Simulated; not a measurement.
The numbers below are computed, except where a source is named.
All-electron atom: Fr LXXXVII in 1s1. Code: a radial shooting solver on a logarithmic mesh with Libxc functionals. Model: scalar-relativistic Kohn-Sham, r2SCAN, spin-polarised, spherical densities, finite nucleus; open shells are filled with parallel spins first (spin-orbit coupling, left out, can overturn this in heavy ions); meta-GGA in the generalised Kohn-Sham scheme; Fermi nuclear charge, rms radius 5.6951 fm.

Radial electron density D(r) = 4 pi r^2 rho(r):

| r (bohr) | D(r) (e/bohr) |
|---|---|
| 0.001611 | 13.35 |
| 0.001936 | 16.77 |
| 0.002327 | 20.84 |
| 0.00282 | 25.74 |
| 0.003389 | 31.00 |
| 0.004074 | 36.58 |
| 0.004897 | 42.13 |
| 0.005886 | 47.15 |
| 0.007132 | 51.09 |
| 0.008573 | 52.85 |
| 0.01031 | 51.97 |
| 0.01239 | 48.09 |
| 0.01501 | 41.02 |
| 0.01804 | 32.18 |
| 0.02169 | 22.69 |
| 0.02607 | 14.08 |
| 0.03158 | 7.262 |
| 0.03796 | 3.184 |
| 0.04563 | 1.116 |
| 0.05485 | 0.2987 |
| 0.06646 | 0.05347 |
| 0.07989 | 0.006901 |
| 0.09603 | 0.0005562 |

D(r) has 1 maximum, at r = 0.00892 bohr.

Cost: the run behind this took 0.03 s on one thread (processor not recorded).
